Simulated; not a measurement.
Reactions of C2H9NSi, SMILES `CC[SiH2]N`.

Program: an electronic-structure code. Geometries: PBE0-D4/def2-TZVP. ΔE: electronic, gas phase. CBS: MP2 limit from def2 TZ/QZ plus the TZ coupled-cluster correction, frozen cores. This one scheme is used for every species. Functionals use def2-TZVPP. Elements past krypton have def2 core potentials. For Ge, Sn outer-core shells are correlated without core-valence functions, which leaves a few kJ/mol of doubt a bond. Scalar relativity is left out up to krypton. One conformer a species, not always the lowest.

| reaction | CCSD(T)/CBS(def2) (kcal/mol) |
| --- | --- |
| `CC[SiH2]N` + `CS[SiH](F)S` → `N[SiH2][SiH](F)S` + `CCSC` | 25.2 |
| `CC[SiH2]N` + `[AlH2][SH]` → `N[SiH2][S][AlH2]` + `CC` | ? |
| `CC[SiH2]N` + `NC1=C[SiH]1[SiH3]` → `CC[SiH](N)[SiH3]` + `NC1=C[SiH2]1` | 1.7 |
| `CC[SiH2]N` + `O[SiH3]` → `CC[SiH2]O[SiH3]` + NH₃ | -16.1 |
| `CC[SiH2]N` + `[SH][GeH3]` → `N[SiH2][S][GeH3]` + `CC` | -19.9 |
| `CC[SiH2]N` + `C=C[SiH](O)O` → `C=C[SiH](N)CC` + `O[SiH2]O` | ? |
| `CC[SiH2]N` + `CC(C)(C)CS` → `CC[SiH2]CS` + `CC(C)(C)N` | ? |
| `CC[SiH2]N` + `C#CCS` → `C#C[SiH2]CC` + `NCS` | 12.7 |
| `CC[SiH2]N` + `OCO[SiH2]O` → `N[SiH2]OCO` + `CC[SiH2]O` | 1.2 |
| `CC[SiH2]N` + `[CH3][Sn]([OH])([Cl])[Cl]` → `CC[O][Sn]([CH3])([Cl])[Cl]` + `N[SiH3]` | 17.8 |

(1) Fill in the missing values. (Best estimate.)

Largest T1 diagnostic: 0.014, for `NC1=C[SiH]1[SiH3]`.

Answers

(1) The program gave: `CC[SiH2]N` + `[AlH2][SH]` → `N[SiH2][S][AlH2]` + `CC`: -19.8 kcal/mol; `CC[SiH2]N` + `C=C[SiH](O)O` → `C=C[SiH](N)CC` + `O[SiH2]O`: +0.7 kcal/mol; `CC[SiH2]N` + `CC(C)(C)CS` → `CC[SiH2]CS` + `CC(C)(C)N`: +18.8 kcal/mol.

Wall times of runs on species here (4 to 18 atoms): PBE0-D4/def2-TZVPP single point (30 runs), 0.46 to 11 s each on 2 to 4 threads, plus one NVIDIA H100 GPU for 6 of the runs; PBE0-D4/def2-TZVP vibrational analysis (21 runs), 7.5 s to 6.4 min each on 2 to 4 threads, plus one NVIDIA H100 GPU for 2 of the runs. They ran on various AMD EPYC, Arm Neoverse and Intel Xeon processors (where recorded). Some hosts and some GPUs were shared, and the program was a development build.
